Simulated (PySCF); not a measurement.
Isomers of C8H10F2, one GFN2-xTB conformer each. Single-point energies are computed at PBE0/pcSseg-1 (PySCF, gas phase, no added dispersion term), electronic only.

```tsv
SMILES	GFN2-xTB relative energy (kJ/mol)
C=C(/C=C\F)C(=C)CCF	194.1
C=C/C(C=C(F)F)=C\CC	180.2
C=CC(=C)C(=C)CC(F)F	189.4
FC(F)[C@@H]1C[C@@H]2C=C[C@H]1C2	0.0
```

Conformers: `[CH2:1]=[C:2](/[CH:3]=[CH:4]\[F:5])[C:6](=[CH2:7])[CH2:8][CH2:9][F:10]` with C1–C2–C3–C4 165°, C1–C2–C6–C7 117°, C2–C6–C8–C9 -73°, C6–C8–C9–F10 178°; `[CH2:1]=[CH:2]/[C:3]([CH:4]=[C:5]([F:6])[F:7])=[CH:8]\[CH2:9][CH3:10]` with C1–C2–C3–C4 43°, C2–C3–C4–C5 25°, C3–C8–C9–C10 -109°; `[CH2:1]=[CH:2][C:3](=[CH2:4])[C:5](=[CH2:6])[CH2:7][CH:8]([F:9])[F:10]` with C1–C2–C3–C4 -173°, C2–C3–C5–C6 66°, C3–C5–C7–C8 69°, C5–C7–C8–F9 69°; `[F:1][CH:2]([F:3])[C@@H:4]1[CH2:5][C@@H:6]2[CH:7]=[CH:8][C@H:9]1[CH2:10]2` with F1–C2–C4–C5 -65°.

**Question.** What does PBE0/pcSseg-1 give for the same structures?

**Answer.** 
```tsv
SMILES	PBE0/pcSseg-1 E (Eh)	PBE0/pcSseg-1 (kJ/mol)	GFN2-xTB (kJ/mol)	point group
FC(F)[C@@H]1C[C@@H]2C=C[C@H]1C2	-509.91748	0.0	0.0	C1
C=CC(=C)C(=C)CC(F)F	-509.87450	112.9	189.4	C1
C=C/C(C=C(F)F)=C\CC	-509.86706	132.4	180.2	C1
C=C(/C=C\F)C(=C)CCF	-509.85755	157.4	194.1	C1
```

Both levels put the same isomer lowest; measured from each level's own lowest isomer, the values differ by up to 76.5 kJ/mol (C=CC(=C)C(=C)CC(F)F: 189.4 against 112.9). As drawn, the lowest has two fluorines on one carbon, which the highest lacks.

**Question.** Which frontier levels, dipoles and rotational constants go with these structures?

**Answer.** 
| SMILES | HOMO (eV, PBE0/pcSseg-1) | LUMO (eV) | dipole (D) | A, B, C (MHz) |
| --- | --- | --- | --- | --- |
| FC(F)[C@@H]1C[C@@H]2C=C[C@H]1C2 | -7.27 | 0.07 | 2.39 | 2594, 1044, 945.8 |
| C=CC(=C)C(=C)CC(F)F | -6.88 | -1.10 | 2.08 | 1792, 911.6, 846.5 |
| C=C/C(C=C(F)F)=C\CC | -6.34 | -0.87 | 1.81 | 2364, 669.4, 576.6 |
| C=C(/C=C\F)C(=C)CCF | -6.75 | -1.09 | 2.74 | 1577, 955.7, 814.4 |

Run times: 4 timed runs behind this (PBE0/pcSseg-1 NMR shielding; inputs of 20 atoms) took 36 s to 3.6 min of wall time each, on one thread of Arm Neoverse V2 or Intel Xeon at 2.5 GHz (where recorded). Some hosts were shared, so the times are rough.
